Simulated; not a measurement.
Calculated with an electronic-structure code (gas phase, PBE0-D4/def2-TZVP geometries, no zero-point term in ΔE). CCSD(T)/CBS is the MP2 limit (def2-TZVPP, def2-QZVPP) plus CCSD(T) − MP2 in def2-TZVPP, frozen cores. DFT in def2-TZVPP. B3LYP here is the variant with VWN-RPA as its local correlation; programs differ in this. One conformer a species, not always the lowest.

Reaction (ligand exchange at the Si–C bond): `C/N=C\[SiH3]` + `OB(O)[SiH3]` → `OB([SiH3])O[SiH3]` + `C=NC`

CCSD(T)/CBS gives -119.1 kJ/mol.

Task: Another level gave -118.0 kJ/mol. Which?
A. SCS-MP2/def2-TZVPP
B. PBE0/def2-TZVPP
C. B3LYP/def2-TZVPP
D. PBE/def2-TZVPP

Result: C. B3LYP -118.0, PBE -100.0, SCS-MP2/def2-TZVPP -125.5, PBE0 -108.3 kJ/mol.

Largest T1 diagnostic among the species: 0.014.

From PBE to PBE0 (25 % exact exchange), in def2-TZVPP and without D4, ΔE moves by −8.3 kJ/mol. In def2-TZVPP, CCSD(T) changes the Hartree–Fock value by +21.3 kJ/mol (the triples alone add +3.5 kJ/mol) and MP2 changes it by +18.5 kJ/mol.

CCSD(T)/CBS has its own doubt, a few kJ/mol and more with outer-core shells, so smaller differences from it don't rank the levels.

Wall times of runs on species here (8 to 12 atoms): PBE0-D4/def2-TZVPP single point (4 runs), 1.8 to 3.8 s each; CCSD(T)/def2-TZVPP single point (4 runs), 21 s to 8.3 min each. They ran on 2 to 4 threads of Arm Neoverse V1 or Arm Neoverse V2 (where recorded). Some hosts were shared with other jobs. The program was a development build.
